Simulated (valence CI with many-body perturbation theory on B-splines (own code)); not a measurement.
# E1 transitions of Lr97+

Computed by configuration interaction combined with many-body perturbation theory (CI+MBPT): four valence electrons over a frozen Dirac-Fock core [He], radial functions for each j: 11 s, 11 p, 9 d, 7 f, 5 g, 2 h, 1 i, with the one-electron correlation potential Σ1 (screened to all orders), the two-electron term Σ2, the three-electron term Σ3, Breit, model QED; selected single and double excitations, second order for the rest (own B-spline code, finite nucleus).

The last digits are not significant, and no measured levels were compared; by estimate large intervals hold to a few tenths of a per cent, small ones and those within an open d or f shell to about a per cent. Among the levels kept, up to 260 cm⁻¹ of a level comes from second order outside the variational space, and about a tenth of that is noise between levels of different J, which matters for small intervals.

Lines 151 to 200 of 296 in falling wavelength, among levels below 2425.0 Ry, chosen from the strongest by gf and those to the six lowest levels. Wavelengths and rates use the calculated energies. Electric multipoles are in the length gauge, E1 and E2 with the static RPA response of the core. Weak lines are less certain than strong ones. Lines between different terms over intervals too small for the method are left out, as are lines whose strength nearly cancels. The highest levels of a list are the least certain.

Levels are named by their leading jj configuration (3d3/2^4 stands for four electrons in 3d with j = 3/2), which in mixed levels can hold well under half, so a name can repeat and another be missing. Letters in brackets count levels of one name in rising energy.

| λ vac (nm) | Upper | Lower | A (s⁻¹) | S (a.u.) |
| --- | --- | --- | --- | --- |
| 0.08248 | (2s 2p3/2^3) J=1 | (2s^2 2p1/2 2p3/2) J=1 | 5.45e+11 | 4.53e-07 |
| 0.07605 | (2s^2 2p1/2 3p1/2) J=1 | (2s 2p1/2^2 2p3/2) J=1 | 4.48e+11 | 2.91e-07 |
| 0.07560 | (2s^2 2p1/2 3p1/2) J=0 | (2s 2p1/2^2 2p3/2) J=1 | 2.02e+13 | 4.31e-06 |
| 0.07538 | (2s^2 2p1/2 3p1/2) J=1 | (2s 2p1/2^2 2p3/2) J=2 | 7.45e+11 | 4.73e-07 |
| 0.07449 | (2s 2p1/2 2p3/2 3s) J=3 | (2s 2p1/2 2p3/2^2) J=2 [b] | 5.11e+13 | 7.29e-05 |
| 0.07444 | (2s 2p1/2 2p3/2 3s) J=1 [a] | (2s 2p1/2 2p3/2^2) J=1 [a] | 9.08e+13 | 5.54e-05 |
| 0.07442 | (2s 2p1/2^2 3s) J=1 | (2s 2p1/2^2 2p3/2) J=1 | 2.26e+14 | 1.38e-04 |
| 0.07442 | (2p1/2^2 2p3/2 3s) J=1 | (2p1/2^2 2p3/2^2) J=0 | 4.62e+14 | 2.82e-04 |
| 0.07431 | (2s 2p1/2 2p3/2 3s) J=2 [b] | (2s 2p1/2 2p3/2^2) J=1 [b] | 4.72e+14 | 4.78e-04 |
| 0.07428 | (2s 2p1/2 2p3/2 3s) J=1 [a] | (2s 2p1/2 2p3/2^2) J=0 | 3.50e+14 | 2.12e-04 |
| 0.07427 | (2s 2p1/2 2p3/2 3s) J=2 [b] | (2s 2p1/2 2p3/2^2) J=2 [b] | 1.13e+14 | 1.14e-04 |
| 0.07410 | (2s 2p1/2^2 3s) J=0 | (2s 2p1/2^2 2p3/2) J=1 | 1.33e+15 | 2.67e-04 |
| 0.07402 | (2p1/2^2 2p3/2 3s) J=2 | (2p1/2^2 2p3/2^2) J=2 | 6.97e+14 | 6.97e-04 |
| 0.07395 | (2p1/2^2 2p3/2 3s) J=1 | (2p1/2^2 2p3/2^2) J=2 | 1.15e+15 | 6.90e-04 |
| 0.07390 | (2s^2 2p3/2 3s) J=1 | (2s^2 2p3/2^2) J=0 | 4.68e+14 | 2.80e-04 |
| 0.07388 | (2s 2p1/2 2p3/2 3s) J=1 [b] | (2s 2p1/2 2p3/2^2) J=1 [b] | 2.83e+14 | 1.69e-04 |
| 0.07387 | (2s 2p1/2 2p3/2 3s) J=0 | (2s 2p1/2 2p3/2^2) J=1 [b] | 7.14e+14 | 1.42e-04 |
| 0.07385 | (2s 2p1/2 2p3/2 3s) J=1 [b] | (2s 2p1/2 2p3/2^2) J=2 [b] | 9.65e+14 | 5.75e-04 |
| 0.07385 | (2s 2p1/2 2p3/2 3s) J=1 [b] | (2s 2p1/2 2p3/2^2) J=1 [a] | 2.77e+14 | 1.65e-04 |
| 0.07383 | (2s 2p1/2 2p3/2 3s) J=0 | (2s 2p1/2 2p3/2^2) J=1 [a] | 9.22e+14 | 1.83e-04 |
| 0.07379 | (2s 2p1/2^2 3s) J=1 | (2s 2p1/2^2 2p3/2) J=2 | 1.17e+15 | 6.96e-04 |
| 0.07376 | (2s 2p1/2 2p3/2 3s) J=2 [c] | (2s 2p1/2 2p3/2^2) J=2 [b] | 5.37e+14 | 5.32e-04 |
| 0.07376 | (2s 2p1/2 2p3/2 3s) J=3 | (2s 2p1/2 2p3/2^2) J=3 | 6.26e+14 | 8.68e-04 |
| 0.07376 | (2s 2p1/2 2p3/2 3s) J=2 [c] | (2s 2p1/2 2p3/2^2) J=1 [a] | 6.87e+13 | 6.80e-05 |
| 0.07375 | (2s 2p1/2 2p3/2 3s) J=1 [c] | (2s 2p1/2 2p3/2^2) J=2 [b] | 8.93e+13 | 5.30e-05 |
| 0.07375 | (2s 2p1/2 2p3/2 3s) J=1 [c] | (2s 2p1/2 2p3/2^2) J=1 [a] | 5.34e+14 | 3.17e-04 |
| 0.07374 | (2s 2p1/2 2p3/2 3s) J=2 [a] | (2s 2p1/2 2p3/2^2) J=2 [a] | 6.25e+14 | 6.18e-04 |
| 0.07370 | (2s^2 2p1/2 3s) J=1 | (2s^2 2p1/2 2p3/2) J=2 | 1.16e+15 | 6.86e-04 |
| 0.07370 | (2s 2p1/2 2p3/2 3s) J=1 [b] | (2s 2p1/2 2p3/2^2) J=0 | 1.11e+14 | 6.58e-05 |
| 0.07366 | (2s^2 2p1/2 3s) J=0 | (2s^2 2p1/2 2p3/2) J=1 | 1.39e+15 | 2.75e-04 |
| 0.07365 | (2s^2 2p1/2 3s) J=1 | (2s^2 2p1/2 2p3/2) J=1 | 2.30e+14 | 1.36e-04 |
| 0.07355 | (2s 2p1/2 2p3/2 3s) J=2 [b] | (2s 2p1/2 2p3/2^2) J=3 | 9.74e+14 | 9.56e-04 |
| 0.07353 | (2s 2p1/2 2p3/2 3s) J=1 [a] | (2s 2p1/2 2p3/2^2) J=2 [a] | 1.06e+15 | 6.23e-04 |
| 0.07350 | (2s^2 2p3/2 3s) J=2 | (2s^2 2p3/2^2) J=2 | 7.04e+14 | 6.89e-04 |
| 0.07344 | (2s^2 2p3/2 3s) J=1 | (2s^2 2p3/2^2) J=2 | 1.17e+15 | 6.85e-04 |
| 0.07337 | (2s 2p1/2 2p3/2 3s) J=2 [b] | (2s 2p1/2 2p3/2^2) J=2 [a] | 6.55e+13 | 6.38e-05 |
| 0.07306 | (2s 2p1/2 2p3/2 3s) J=2 [c] | (2s 2p1/2 2p3/2^2) J=3 | 8.38e+13 | 8.06e-05 |
| 0.07137 | (2s 2p1/2 2p3/2 3p1/2) J=1 [a] | (2s^2 2p3/2^2) J=2 | 6.84e+11 | 3.68e-07 |
| 0.07133 | (2s 2p1/2 2p3/2 3p1/2) J=2 [a] | (2s^2 2p3/2^2) J=2 | 2.19e+10 | 1.96e-08 |
| 0.07122 | (2s 2p1/2 2p3/2 3p1/2) J=3 | (2s^2 2p3/2^2) J=2 | 7.71e+09 | 9.62e-09 |
| 0.07092 | (2s 2p1/2^2 3p1/2) J=1 | (2s^2 2p1/2 2p3/2) J=2 | 6.56e+11 | 3.47e-07 |
| 0.07087 | (2s 2p1/2^2 3p1/2) J=1 | (2s^2 2p1/2 2p3/2) J=1 | 2.12e+11 | 1.12e-07 |
| 0.07086 | (2s 2p1/2 2p3/2 3p1/2) J=2 [b] | (2s^2 2p3/2^2) J=2 | 1.85e+12 | 1.62e-06 |
| 0.07085 | (2s 2p1/2^2 3p1/2) J=0 | (2s^2 2p1/2 2p3/2) J=1 | 6.17e+12 | 1.08e-06 |
| 0.07068 | (2s 2p1/2 2p3/2 3p1/2) J=1 [b] | (2s^2 2p3/2^2) J=2 | 1.42e+10 | 7.41e-09 |
| 0.07068 | (2s 2p1/2 2p3/2 3p1/2) J=2 [c] | (2s^2 2p3/2^2) J=2 | 6.71e+11 | 5.85e-07 |
| 0.07029 | (2s 2p1/2 2p3/2 3p1/2) J=1 [c] | (2s^2 2p3/2^2) J=2 | 2.75e+12 | 1.41e-06 |
| 0.06983 | (2s^2 2p1/2 4s) J=1 | (2s^2 2p3/2^2) J=2 | 4.33e+09 | 2.18e-09 |
| 0.06918 | (2p1/2^2 2p3/2 3s) J=2 | (2s^2 2p3/2^2) J=2 | 4.88e+10 | 3.99e-08 |
| 0.06912 | (2p1/2^2 2p3/2 3s) J=1 | (2s^2 2p3/2^2) J=2 | 6.47e+10 | 3.16e-08 |

Time and hardware: the run behind this needed 2.9 min of wall time on one thread of Arm Neoverse V1. The host was shared with other jobs.
